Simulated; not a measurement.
The program was given this input:
Input:
```yaml
crystal:
  periodic: [false, false, false]
  atoms:
    - {symbol: F, position_ang: [-0.99621526, 0.24724638, 0.11745443]}
    - {symbol: B, position_ang: [0.04267924, -0.54682470, -0.35213529]}
    - {symbol: O, position_ang: [1.09406763, 0.06361327, 0.08794831]}
basis:
  gaussian:
    orbitals: STO-3G
hamiltonian:
  xc: pbe0
magnetization: {spin_polarized: true, initial_magnetization: 2}
```

Problem. Estimate the <S^2> that the program with PBE0/STO-3G returns for this input.

Solution. 2.002. This is a bent triplet, an excited state: the ground state of FBO is a closed-shell singlet.

Problem. What is the computed total energy of this triplet (PBE0/STO-3G)?

Solution. -196.8553 Eh
